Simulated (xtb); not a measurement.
xtb input (GFN1-xTB):

```bash
xtb mol.xyz --gfn 1 --opt tight --chrg 0 --uhf 0
```
mol.xyz:
```
2

Cs    -0.00000000    -0.00000000    -2.36930431
Cs     0.00000000     0.00000000     2.36930431
```

Output:

```
           -------------------------------------------------
          |                Calculation Setup                |
           -------------------------------------------------

           -------------------------------------------------
          |                 G F N 1 - x T B                 |
           -------------------------------------------------

        Reference                      10.1021/acs.jctc.7b00118
      * Hamiltonian:
        H0-scaling (s, p, d)           1.850000    2.250000    2.000000
        zeta-weighting                 0.000000
      * Dispersion:
        s8                             2.400000
        a1                             0.630000
        a2                             5.000000
        s9                             0.000000
      * Repulsion:
        kExp                           1.500000
        rExp                           1.000000
      * Coulomb:
        alpha                          2.000000
        third order                    atomic
        anisotropic                    false
      * Halogen bond correction:
        rad-scale                      1.300000
        damping                        0.440000

          ...................................................
          :                      SETUP                      :
          :.................................................:
          :  # basis functions                   8          :
          :  # atomic orbitals                   8          :
          :  # shells                            4          :
          :  # electrons                         2          :
          :  # halogen bonds                     0          :
          :  max. iterations                   250          :
          :  Hamiltonian                  GFN1-xTB          :
          :  restarted?                      false          :
          :  GBSA solvation                  false          :
          :  PC potential                    false          :
          :  electronic temp.          300.0000000     K    :
          :  accuracy                    1.0000000          :
          :  -> integral cutoff          0.2500000E+02      :
          :  -> integral neglect         0.1000000E-07      :
          :  -> SCF convergence          0.1000000E-05 Eh   :
          :  -> wf. convergence          0.2000000E-04 e    :
          :  Broyden damping             0.4000000          :
          :  net charge                          0          :
          :  unpaired electrons                  0          :
          ...................................................

 iter      E             dE          RMSdq      gap      omega  full diag
   1     -0.6299582 -0.629958E+00  0.336E+00    2.53       0.0  T
   2     -0.6301987 -0.240450E-03  0.184E+00    2.63       1.0  T
   3     -0.6302968 -0.981332E-04  0.118E-02    2.76       6.0  T
   4     -0.6302968 -0.390410E-08  0.429E-05    2.76    1647.3  T
   5     -0.6302968 -0.515143E-13  0.953E-10    2.76  100000.0  T

   *** convergence criteria satisfied after 5 iterations ***
[...]
         #    Occupation            Energy/Eh            Energy/eV
      -------------------------------------------------------------
         1        2.0000           -0.3296480              -8.9702 (HOMO)
         2                         -0.2380143              -6.4767 (LUMO)
         3                         -0.2380143              -6.4767
         4                         -0.2177553              -5.9254
         5                         -0.1478941              -4.0244
         6                          0.0833229               2.2673
       ...                                ...                  ...
         8                          2.4129526              65.6598
      -------------------------------------------------------------
                  HL-Gap            0.0916337 Eh            2.4935 eV
             Fermi-level           -0.2838311 Eh           -7.7234 eV

 SCC (total)                   0 d,  0 h,  0 min,  0.001 sec
 SCC setup                      ...        0 min,  0.000 sec (  6.710%)
 Dispersion                     ...        0 min,  0.000 sec (  1.196%)
 classical contributions        ...        0 min,  0.000 sec (  0.540%)
 integral evaluation            ...        0 min,  0.000 sec ( 34.275%)
 iterations                     ...        0 min,  0.000 sec ( 20.140%)
 molecular gradient             ...        0 min,  0.000 sec ( 29.099%)
 printout                       ...        0 min,  0.000 sec (  6.540%)

         :::::::::::::::::::::::::::::::::::::::::::::::::::::
         ::                     SUMMARY                     ::
         :::::::::::::::::::::::::::::::::::::::::::::::::::::
         :: total energy              -0.632720948709 Eh    ::
         :: gradient norm              0.000001436125 Eh/a0 ::
         :: HOMO-LUMO gap              2.493478997661 eV    ::
         ::.................................................::
         :: SCC energy                -0.633694355669 Eh    ::
         :: -> electrostatic           0.001558339156 Eh    ::
         :: repulsion energy           0.001088498228 Eh    ::
         :: dispersion energy         -0.000115091268 Eh    ::
         :: halogen bond corr.         0.000000000000 Eh    ::
         :: add. restraining           0.000000000000 Eh    ::
         :: total charge               0.000000000000 e     ::
         :::::::::::::::::::::::::::::::::::::::::::::::::::::

           -------------------------------------------------
          |                Property Printout                |
           -------------------------------------------------

    * Orbital Energies and Occupations

         #    Occupation            Energy/Eh            Energy/eV
      -------------------------------------------------------------
         1        2.0000           -0.3296480              -8.9702 (HOMO)
         2                         -0.2380143              -6.4767 (LUMO)
         3                         -0.2380143              -6.4767
         4                         -0.2177553              -5.9254
         5                         -0.1478941              -4.0244
         6                          0.0833229               2.2673
         7                          0.0833229               2.2673
         8                          2.4129526              65.6598
      -------------------------------------------------------------
                  HL-Gap            0.0916337 Eh            2.4935 eV
             Fermi-level           -0.2838311 Eh           -7.7234 eV

  Mulliken/CM5 charges         n(s)   n(p)   n(d)
     1Cs   -0.00000 -0.00000   0.829  0.171  0.000
     2Cs    0.00000  0.00000   0.829  0.171  0.000

Wiberg/Mayer (AO) data.
largest (>0.10) Wiberg bond orders for each atom

 ---------------------------------------------------------------------------
     #   Z sym  total        # sym  WBO       # sym  WBO       # sym  WBO
 ---------------------------------------------------------------------------
     1  55 Cs   1.000 --     2 Cs   1.000
     2  55 Cs   1.000 --     1 Cs   1.000
 ---------------------------------------------------------------------------

Topologies differ in total number of bonds
Writing topology from bond orders to xtbtopo.mol

 dipole moment from electron density (au)
     X       Y       Z
  -0.0000  -0.0000   0.0000  total (Debye):    0.000

           -------------------------------------------------
          |                Geometry Summary                 |
           -------------------------------------------------

      molecular mass/u    :      265.8109039
   center of mass at/Å    :        0.0000000       0.0000000       0.0000000
  moments of inertia/u·Å² :        0.0000000E+00   0.1187632E+04   0.1187632E+04
rotational constants/cm⁻¹ :             Infinity   0.1419432E-01   0.1419432E-01

 * 1 selected distances

     #   Z          #   Z                                           value/Å
     0   0          0   0                                         0.0000000 (max)

 * 0 distinct bonds (by element types)

   Z      Z             #   av. dist./Å        max./Å        min./Å

optimized geometry written to: xtbopt.xyz

           -------------------------------------------------
          | TOTAL ENERGY               -0.632720948709 Eh   |
          | GRADIENT NORM               0.000001436125 Eh/α |
          | HOMO-LUMO GAP               2.493478997661 eV   |
           -------------------------------------------------

------------------------------------------------------------------------
------------------------------------------------------------------------
 total:
 SCF:
 ANC optimizer:
Note: The following floating-point exceptions are signalling: IEEE_DIVIDE_BY_ZERO IEEE_DENORMAL
normal termination of xtb
```
